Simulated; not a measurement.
The mean radii <r> (bohr) of the occupied orbitals of an atom or ion are listed with their occupations. Method: Dirac Kohn-Sham, PBE, spin-unpolarised, spherical densities, finite nucleus; Fermi nuclear charge, rms radius of each element as measured or else 0.836 A^(1/3) + 0.57 fm; computed with a radial shooting solver on a logarithmic mesh with Libxc functionals.

| orbital | occ. | <r> |
|---|---|---|
| 1s1/2 | 2 | 0.01411 |
| 2s1/2 | 2 | 0.05845 |
| 2p1/2 | 2 | 0.04744 |
| 2p3/2 | 4 | 0.05738 |
| 3s1/2 | 2 | 0.1507 |
| 3p1/2 | 2 | 0.1416 |
| 3p3/2 | 4 | 0.1587 |
| 3d3/2 | 4 | 0.1369 |
| 3d5/2 | 6 | 0.1420 |
| 4s1/2 | 2 | 0.3065 |
| 4p1/2 | 2 | 0.3020 |
| 4p3/2 | 4 | 0.3280 |
| 4d3/2 | 2 | 0.3154 |
| 4d5/2 | 3 | 0.3225 |
| 6d3/2 | 0.4 | 0.8753 |
| 6d5/2 | 0.6 | 0.8858 |

Name the element and its charge. Open shells, if any, are shared by 2j + 1.

Answer. Z = 90, thorium, charge +48: Th48+ in [Kr] 4d5 6d1. The 1s radius gives Z: for a bare nucleus <r> = (2 gamma + 1)/(2Z) with gamma = sqrt(1 - (Z/c)^2), 0.01393 bohr for Z = 90, and screening makes it slightly larger (0.01411 here). The occupations add up to 42, and the charge is Z minus that.

The calculation behind this took 0.11 s on one thread (processor not recorded).
